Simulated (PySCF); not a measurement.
Molecule: SMILES C1=C[C@H]2C=C[C@]1(C)C2, C₈H₁₀.

Cartesian coordinates in Å; atom numbers follow the order of the lines, from 1:
```xyz
18

C     1.723   -1.065    0.624
C     0.515   -0.322    0.101
C    -0.518   -1.143   -0.667
C    -1.635   -0.434   -0.715
C    -1.368    0.875    0.014
C    -0.333    1.606   -0.829
C     0.783    0.894   -0.781
C    -0.438    0.342    1.119
H     2.366   -0.393    1.189
H     1.414   -1.879    1.277
H     2.298   -1.482   -0.201
H    -0.304   -2.103   -1.096
H    -2.566   -0.669   -1.196
H    -2.242    1.448    0.310
H    -0.540    2.507   -1.374
H     1.720    1.069   -1.274
H     0.038    1.130    1.703
H    -0.921   -0.373    1.784
```

Frames of a GFN2-xTB Langevin trajectory at 200 K; GIAO PBE0/pcSseg-1 shieldings in PySCF 2.14, gas phase, non-relativistic; equivalent atoms averaged within each frame.

Chemical shifts δ = σref − σ; TMS for $^{13}$C (186.93 ppm), $^{1}$H (31.72 ppm), all at this level. The references are static minima.

**Question.** How do the shifts (ppm) fluctuate along the trajectory?

**Answer.** 
```csv
time (fs),C3/C7,C4/C6,C8,C2,C5,C1,H13/H15,H12/H16,H14,H17/H18
250,161.3,154.7,95.4,61.5,54.0,20.1,7.41,7.25,3.28,2.56
425,160.7,156.4,88.0,60.6,58.1,16.0,7.48,6.75,4.33,2.22
625,162.4,157.0,93.5,60.5,54.6,19.1,7.48,7.10,4.13,2.87
800,158.6,156.9,86.3,68.5,53.7,19.7,7.39,7.15,2.40,2.36
1000,164.1,163.5,80.6,71.8,51.9,21.2,7.33,6.94,2.77,2.64
mean of frames,161.4,157.7,88.8,64.6,54.4,19.2,7.42,7.04,3.38,2.53
standard deviation,2.0,3.4,5.9,5.2,2.3,1.9,0.06,0.19,0.84,0.25
```

5 frames give an uncertainty of the mean of about the standard deviation over 2.2 at best, since frames this close in time may not be independent; classical motion lacks zero-point vibration, and the reference would need the same averaging.

Cost: 5 timed runs behind this (PBE0/pcSseg-1 NMR shielding; inputs of 18 atoms) needed 23 to 30 s of wall time each (median 23 s), on one thread of Arm Neoverse V2. The hosts were shared, so the times are rough.
